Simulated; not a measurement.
**Nudged elastic band run: CH₅OSe, charge +1**

Input:

```yaml
crystal:
  periodic: [false, false, false]
  atoms:
    - { symbol: O, position_ang: [-0.319309, 1.049109, -0.68287] }
    - { symbol: C, position_ang: [0.462233, -0.025257, 0.037544] }
    - { symbol: Se, position_ang: [-0.818566, -1.300632, 0.790222] }
    - { symbol: H, position_ang: [-0.844064, 0.712636, -1.443349] }
    - { symbol: H, position_ang: [-0.9069, 1.57234, -0.093065] }
    - { symbol: H, position_ang: [1.113313, -0.434136, -0.745493] }
    - { symbol: H, position_ang: [1.042502, 0.537213, 0.779938] }
    - { symbol: H, position_ang: [0.270781, -2.111262, 1.357074] }
total_charge: 1
basis:
  gaussian: { orbitals: def2-SVP }
hamiltonian:
  xc: r2scan
  dispersion: d4
neb:
  order_check: false
  images: 7
  f_tol: 0.05
  max_iterations: 60
  final_atoms:
    - { symbol: O, position_ang: [-0.86451348, 1.0338149, -0.51918196] }
    - { symbol: C, position_ang: [0.46664195, 0.29849331, -0.32557208] }
    - { symbol: Se, position_ang: [0.00441214, -1.49521806, 0.10273197] }
    - { symbol: H, position_ang: [-0.86463781, 1.46325539, -1.3970895] }
    - { symbol: H, position_ang: [-1.16206, 1.67172955, 0.16363763] }
    - { symbol: H, position_ang: [1.37586818, -2.00064115, -0.09555745] }
    - { symbol: H, position_ang: [0.98172647, 0.82925347, 0.487112] }
    - { symbol: H, position_ang: [0.06255254, -1.8006764, 1.58392038] }
  initial_path:
    images:
      - { positions_ang: [[-0.319309, 1.049109, -0.68287], [0.462233, -0.025257, 0.037544], [-0.818566, -1.300632, 0.790222], [-0.844064, 0.712636, -1.443349], [-0.9069, 1.57234, -0.093065], [1.113313, -0.434136, -0.745493], [1.042502, 0.537213, 0.779938], [0.270781, -2.111262, 1.357074]] }
      - { positions_ang: [[-0.26541771, 1.07429261, -0.6695548], [0.50348011, 0.03561197, 0.08541185], [-0.74042941, -1.33096751, 0.73971455], [-0.71157216, 0.71522594, -1.45566861], [-0.91443315, 1.53848127, -0.11694754], [0.80658801, -0.52679149, -0.82598245], [0.99628989, 0.58972324, 0.87381214], [0.32548443, -2.09556503, 1.36921588]] }
      - { positions_ang: [[-0.21152642, 1.09947622, -0.65623961], [0.54472721, 0.09648094, 0.1332797], [-0.66229283, -1.36130302, 0.68920709], [-0.57908033, 0.71781588, -1.46798823], [-0.92196629, 1.50462253, -0.14083008], [0.49986302, -0.61944697, -0.9064719], [0.95007778, 0.64223348, 0.96768627], [0.38018786, -2.07986806, 1.38135776]] }
      - { positions_ang: [[-0.15763513, 1.12465983, -0.64292441], [0.58597432, 0.15734992, 0.18114754], [-0.58415624, -1.39163853, 0.63869964], [-0.44658849, 0.72040582, -1.48030784], [-0.92949944, 1.4707638, -0.16471262], [0.19313802, -0.71210246, -0.98696135], [0.90386566, 0.69474372, 1.06156041], [0.43489129, -2.0641711, 1.39349964]] }
      - { positions_ang: [[-0.10374384, 1.14984344, -0.62960922], [0.62722142, 0.21821889, 0.22901539], [-0.50601965, -1.42197404, 0.58819218], [-0.31409665, 0.72299575, -1.49262746], [-0.93703259, 1.43690506, -0.18859516], [-0.11358697, -0.80475795, -1.0674508], [0.85765355, 0.74725397, 1.15543455], [0.48959472, -2.04847413, 1.40564151]] }
      - { positions_ang: [[-0.29393625, 1.12083631, -0.6020024], [0.58707656, 0.23828749, 0.09036852], [-0.37841171, -1.44028505, 0.46682713], [-0.45173194, 0.90806066, -1.46874297], [-0.99328944, 1.49561118, -0.10053696], [0.25877682, -1.10372875, -0.82447747], [0.88867178, 0.76775384, 0.98835391], [0.38283418, -1.9865247, 1.45021123]] }
      - { positions_ang: [[-0.48412866, 1.09182917, -0.57439559], [0.54693169, 0.2583561, -0.04827834], [-0.25080376, -1.45859605, 0.34546207], [-0.58936723, 1.09312557, -1.44485848], [-1.04954629, 1.55431731, -0.01247876], [0.63114061, -1.40269955, -0.58150413], [0.91969001, 0.78825372, 0.82127327], [0.27607363, -1.92457527, 1.49478095]] }
      - { positions_ang: [[-0.67432107, 1.06282203, -0.54678877], [0.50678682, 0.2784247, -0.18692521], [-0.12319581, -1.47690706, 0.22409702], [-0.72700252, 1.27819048, -1.42097399], [-1.10580315, 1.61302343, 0.07557944], [1.00350439, -1.70167035, -0.33853079], [0.95070824, 0.8087536, 0.65419264], [0.16931309, -1.86262583, 1.53935066]] }
      - { positions_ang: [[-0.86451348, 1.0338149, -0.51918196], [0.46664195, 0.29849331, -0.32557208], [0.00441214, -1.49521806, 0.10273197], [-0.86463781, 1.46325539, -1.3970895], [-1.16206, 1.67172955, 0.16363763], [1.37586818, -2.00064115, -0.09555745], [0.98172647, 0.82925347, 0.487112], [0.06255254, -1.8006764, 1.58392038]] }
```

Command:

```bash
$ dft run input.yaml --threads 2 --pin off --max-ram 3072MiB --backend cpu --events-out ev --progress --plain --runs-dir out
```

Output, in part (warnings, iteration lines):

```
NEB end point (image 0): max|allowed force component| = 1.399e-2 eV/Å (the criterion of neb.relax_end_points is 1.000e-2)
NEB end point (image 8): max|allowed force component| = 7.392e-3 eV/Å (the criterion of neb.relax_end_points is 1.000e-2)
NEB iter   1: max|band force component| = 7.751e0 eV/Å  barrier→ = 5.7227 eV  barrier← = 3.3748 eV  Δτ_max = 0.2000 Å  (377 SCF iters)
NEB iter   2: max|band force component| = 2.464e0 eV/Å  barrier→ = 4.4888 eV  barrier← = 2.1409 eV  Δτ_max = 0.2000 Å  (249 SCF iters)
NEB iter   3: max|band force component| = 1.552e0 eV/Å  barrier→ = 3.8218 eV  barrier← = 1.4739 eV  Δτ_max = 0.2000 Å  (216 SCF iters)
NEB iter   4: max|band force component| = 1.914e0 eV/Å  barrier→ = 3.4648 eV  barrier← = 1.1169 eV  Δτ_max = 0.2000 Å  (211 SCF iters)
NEB iter   5: max|band force component| = 2.908e0 eV/Å  barrier→ = 3.4399 eV  barrier← = 1.0920 eV  Δτ_max = 0.0999 Å  (215 SCF iters)
NEB iter   6: max|band force component| = 2.468e0 eV/Å  barrier→ = 3.3492 eV  barrier← = 1.0014 eV  Δτ_max = 0.2000 Å  (202 SCF iters)
NEB iter   7: max|band force component| = 2.681e0 eV/Å  barrier→ = 3.3439 eV  barrier← = 0.9960 eV  Δτ_max = 0.1980 Å  (214 SCF iters)
NEB iter   8: max|band force component| = 2.436e0 eV/Å  barrier→ = 3.4078 eV  barrier← = 1.0599 eV  Δτ_max = 0.1979 Å  (221 SCF iters)
NEB iter   9: max|band force component| = 2.961e0 eV/Å  barrier→ = 3.3789 eV  barrier← = 1.0310 eV  Δτ_max = 0.1993 Å  (206 SCF iters)
NEB iter  10: max|band force component| = 2.298e0 eV/Å  barrier→ = 3.3929 eV  barrier← = 1.0450 eV  Δτ_max = 0.1992 Å  (213 SCF iters)
NEB iter  11: max|band force component| = 2.092e0 eV/Å  barrier→ = 3.2042 eV  barrier← = 0.8563 eV  Δτ_max = 0.2000 Å  (230 SCF iters)
NEB iter  12: max|band force component| = 1.843e0 eV/Å  barrier→ = 3.0702 eV  barrier← = 0.7224 eV  Δτ_max = 0.2000 Å  (226 SCF iters)
NEB iter  13: max|band force component| = 2.804e0 eV/Å  barrier→ = 3.1202 eV  barrier← = 0.7723 eV  Δτ_max = 0.2000 Å  (231 SCF iters)
NEB iter  14: max|band force component| = 3.206e0 eV/Å  barrier→ = 3.0514 eV  barrier← = 0.7035 eV  Δτ_max = 0.1972 Å  (211 SCF iters)
NEB iter  15: max|band force component| = 3.865e0 eV/Å  barrier→ = 3.0910 eV  barrier← = 0.7431 eV  Δτ_max = 0.1957 Å  (208 SCF iters)
NEB iter  16: max|band force component| = 4.967e0 eV/Å  barrier→ = 3.2811 eV  barrier← = 0.9332 eV  Δτ_max = 0.2000 Å  (214 SCF iters)
NEB iter  17: max|band force component| = 5.353e0 eV/Å  barrier→ = 3.4017 eV  barrier← = 1.0538 eV  Δτ_max = 0.2000 Å  (219 SCF iters)
NEB iter  18: max|band force component| = 4.914e0 eV/Å  barrier→ = 3.6390 eV  barrier← = 1.2911 eV  Δτ_max = 0.2000 Å  (221 SCF iters)
NEB iter  19: max|band force component| = 5.075e0 eV/Å  barrier→ = 3.8034 eV  barrier← = 1.4555 eV  Δτ_max = 0.2000 Å  (216 SCF iters)
NEB iter  20: max|band force component| = 3.587e0 eV/Å  barrier→ = 4.3035 eV  barrier← = 1.9556 eV  Δτ_max = 0.2000 Å  (223 SCF iters)
NEB iter  21: max|band force component| = 4.144e0 eV/Å  barrier→ = 5.2276 eV  barrier← = 2.8797 eV  Δτ_max = 0.2000 Å  (222 SCF iters)
NEB iter  22: max|band force component| = 6.036e0 eV/Å  barrier→ = 5.4755 eV  barrier← = 3.1276 eV  Δτ_max = 0.1978 Å  (220 SCF iters)
NEB iter  23: max|band force component| = 7.846e0 eV/Å  barrier→ = 6.0392 eV  barrier← = 3.6913 eV  Δτ_max = 0.1980 Å  (221 SCF iters)
NEB iter  24: max|band force component| = 6.660e0 eV/Å  barrier→ = 5.8631 eV  barrier← = 3.5152 eV  Δτ_max = 0.2000 Å  (223 SCF iters)
NEB iter  25: max|band force component| = 6.264e0 eV/Å  barrier→ = 5.6228 eV  barrier← = 3.2749 eV  Δτ_max = 0.2000 Å  (225 SCF iters)
NEB iter  26: max|band force component| = 6.156e0 eV/Å  barrier→ = 5.3071 eV  barrier← = 2.9592 eV  Δτ_max = 0.2000 Å  (222 SCF iters)
NEB iter  27: max|band force component| = 6.358e0 eV/Å  barrier→ = 5.2005 eV  barrier← = 2.8526 eV  Δτ_max = 0.1991 Å  (221 SCF iters)
NEB iter  28: max|band force component| = 5.803e0 eV/Å  barrier→ = 5.3212 eV  barrier← = 2.9733 eV  Δτ_max = 0.2000 Å  (224 SCF iters)
NEB iter  29: max|band force component| = 6.486e0 eV/Å  barrier→ = 5.6890 eV  barrier← = 3.3411 eV  Δτ_max = 0.2000 Å  (228 SCF iters)
NEB iter  30: max|band force component| = 6.216e0 eV/Å  barrier→ = 5.9642 eV  barrier← = 3.6163 eV  Δτ_max = 0.1992 Å  (230 SCF iters)
NEB iter  31: max|band force component| = 4.885e0 eV/Å  barrier→ = 6.2221 eV  barrier← = 3.8742 eV  Δτ_max = 0.2000 Å  (241 SCF iters)
NEB iter  32: max|band force component| = 5.177e0 eV/Å  barrier→ = 5.7696 eV  barrier← = 3.4217 eV  Δτ_max = 0.1974 Å  (249 SCF iters)
NEB iter  33: max|band force component| = 6.256e0 eV/Å  barrier→ = 4.5776 eV  barrier← = 2.2298 eV  Δτ_max = 0.1001 Å  (234 SCF iters)
NEB iter  34: max|band force component| = 5.976e0 eV/Å  barrier→ = 4.0153 eV  barrier← = 1.6674 eV  Δτ_max = 0.0999 Å  (213 SCF iters)
NEB iter  35: max|band force component| = 4.816e0 eV/Å  barrier→ = 3.0228 eV  barrier← = 0.6749 eV  Δτ_max = 0.2000 Å  (215 SCF iters)
NEB iter  36: max|band force component| = 3.098e0 eV/Å  barrier→ = 2.8026 eV  barrier← = 0.4547 eV  Δτ_max = 0.1981 Å  (230 SCF iters)
NEB iter  37: max|band force component| = 3.152e0 eV/Å  barrier→ = 2.7391 eV  barrier← = 0.3912 eV  Δτ_max = 0.2000 Å  (232 SCF iters)
NEB iter  38: max|band force component| = 3.455e0 eV/Å  barrier→ = 3.1836 eV  barrier← = 0.8357 eV  Δτ_max = 0.2000 Å  (232 SCF iters)
NEB iter  39: max|band force component| = 3.877e0 eV/Å  barrier→ = 3.7771 eV  barrier← = 1.4292 eV  Δτ_max = 0.1021 Å  (231 SCF iters)
NEB iter  40: max|band force component| = 4.134e0 eV/Å  barrier→ = 4.1159 eV  barrier← = 1.7680 eV  Δτ_max = 0.2000 Å  (212 SCF iters)
NEB iter  41: max|band force component| = 5.504e0 eV/Å  barrier→ = 4.9424 eV  barrier← = 2.5945 eV  Δτ_max = 0.2000 Å  (222 SCF iters)
NEB iter  42: max|band force component| = 5.684e0 eV/Å  barrier→ = 5.5471 eV  barrier← = 3.1992 eV  Δτ_max = 0.2000 Å  (226 SCF iters)
NEB iter  43: max|band force component| = 5.784e0 eV/Å  barrier→ = 6.0179 eV  barrier← = 3.6700 eV  Δτ_max = 0.2000 Å  (216 SCF iters)
NEB iter  44: max|band force component| = 7.300e0 eV/Å  barrier→ = 6.0315 eV  barrier← = 3.6836 eV  Δτ_max = 0.0976 Å  (223 SCF iters)
NEB iter  45: max|band force component| = 3.717e0 eV/Å  barrier→ = 5.6654 eV  barrier← = 3.3176 eV  Δτ_max = 0.2000 Å  (210 SCF iters)
NEB iter  46: max|band force component| = 3.681e0 eV/Å  barrier→ = 5.0595 eV  barrier← = 2.7116 eV  Δτ_max = 0.1996 Å  (222 SCF iters)
NEB iter  47: max|band force component| = 3.472e0 eV/Å  barrier→ = 5.7530 eV  barrier← = 3.4051 eV  Δτ_max = 0.2000 Å  (221 SCF iters)
NEB iter  48: max|band force component| = 3.134e0 eV/Å  barrier→ = 5.7189 eV  barrier← = 3.3710 eV  Δτ_max = 0.2000 Å  (226 SCF iters)
NEB iter  49: max|band force component| = 3.057e0 eV/Å  barrier→ = 5.1999 eV  barrier← = 2.8520 eV  Δτ_max = 0.2000 Å  (225 SCF iters)
NEB iter  50: max|band force component| = 5.038e0 eV/Å  barrier→ = 4.6465 eV  barrier← = 2.2986 eV  Δτ_max = 0.1003 Å  (220 SCF iters)
NEB iter  51: max|band force component| = 3.266e0 eV/Å  barrier→ = 4.1773 eV  barrier← = 1.8294 eV  Δτ_max = 0.0998 Å  (208 SCF iters)
NEB iter  52: max|band force component| = 2.681e0 eV/Å  barrier→ = 3.9354 eV  barrier← = 1.5875 eV  Δτ_max = 0.2000 Å  (209 SCF iters)
NEB iter  53: max|band force component| = 2.683e0 eV/Å  barrier→ = 3.8473 eV  barrier← = 1.4994 eV  Δτ_max = 0.1981 Å  (223 SCF iters)
NEB iter  54: max|band force component| = 2.228e0 eV/Å  barrier→ = 3.7043 eV  barrier← = 1.3564 eV  Δτ_max = 0.2000 Å  (228 SCF iters)
NEB iter  55: max|band force component| = 2.765e0 eV/Å  barrier→ = 3.7722 eV  barrier← = 1.4243 eV  Δτ_max = 0.1987 Å  (221 SCF iters)
NEB iter  56: max|band force component| = 2.891e0 eV/Å  barrier→ = 3.7921 eV  barrier← = 1.4442 eV  Δτ_max = 0.2000 Å  (226 SCF iters)
NEB iter  57: max|band force component| = 2.720e0 eV/Å  barrier→ = 3.7396 eV  barrier← = 1.3917 eV  Δτ_max = 0.1996 Å  (225 SCF iters)
NEB iter  58: max|band force component| = 2.649e0 eV/Å  barrier→ = 3.7550 eV  barrier← = 1.4071 eV  Δτ_max = 0.2000 Å  (241 SCF iters)
NEB iter  59: max|band force component| = 2.979e0 eV/Å  barrier→ = 3.8220 eV  barrier← = 1.4741 eV  Δτ_max = 0.2000 Å  (229 SCF iters)
NEB iter  60: max|band force component| = 3.170e0 eV/Å  barrier→ = 4.1472 eV  barrier← = 1.7993 eV  Δτ_max = 0.2000 Å  (228 SCF iters)
Error: NEB band did not converge after 60 iterations: max|band force component| = 3.17e0 eV/Å (threshold 5.0e-2); raise `neb.max_iterations` in a new run, which can start from the last band evaluated (`neb.initial_path`, with `crystal.atoms` and `neb.final_atoms` set to its first and last images), …
```

The run ended unconverged. The band didn't meet its force threshold, so its energies are provisional: the largest band force was still 3.17 eV/Å, and over the last iterations the top moved between 3.75 and 4.15 eV. Neighbouring images lie up to 2.2 Å apart, so the band is torn or far too coarse. Inner images lie below an end point, which means an intermediate or an end that isn't the lowest structure nearby. The orbitals stay closed-shell, which can raise the energy where a bond breaks towards radicals; this wasn't checked here.

Final band (atoms are numbered from 1 in the order of the input):

| image | path coordinate (Å) | energy (eV) | C2–H6 (Å) | Se3–H6 (Å) |
| --- | --- | --- | --- | --- |
| 0 | 0.00 | 0.00 | 1.10 | 2.62 |
| 1 | 1.54 | -0.39 | 1.10 | 2.57 |
| 2 | 3.08 | -0.36 | 1.09 | 2.55 |
| 3 | 4.63 | 0.44 | 1.09 | 2.42 |
| 4 | 6.29 | 4.15 | 1.47 | 1.50 |
| 5 | 8.04 | 3.05 | 3.39 | 1.47 |
| 6 | 9.88 | 3.59 | 3.05 | 1.55 |
| 7 | 12.12 | 2.94 | 2.97 | 1.50 |
| 8 | 14.35 | 2.35 | 2.48 | 1.48 |

Run time: 13 min on 2 threads of Intel(R) Xeon(R) Platinum 8259CL CPU @ 2.50GHz (Skylake/Cascade Lake) (shared host), peak memory 0.19 GiB.
